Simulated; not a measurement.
Problem. Name a neutral molecule of C, Cl, Hf, N, O and H with zero-point energy (PBE0-D4/def2-TZVP) between 283 and 299 kJ/mol and HOMO–LUMO gap (PBE0/def2-TZVPP) between 5.60 and 5.90 eV (PBE0-D4/def2-TZVP geometry).

Solution. `C#[C][Hf]([OH])([Cl])[N](C)C` (297.1 kJ/mol, 5.68 eV). Other molecules can fit too; these were computed, each in one conformer that needn't be the lowest.

Wall time of a run on this molecule: PBE0-D4/def2-TZVP vibrational analysis, 2.9 min. It ran on one NVIDIA H100 GPU, with 2 threads of AMD EPYC 7R13. Shared host and GPU; development build.
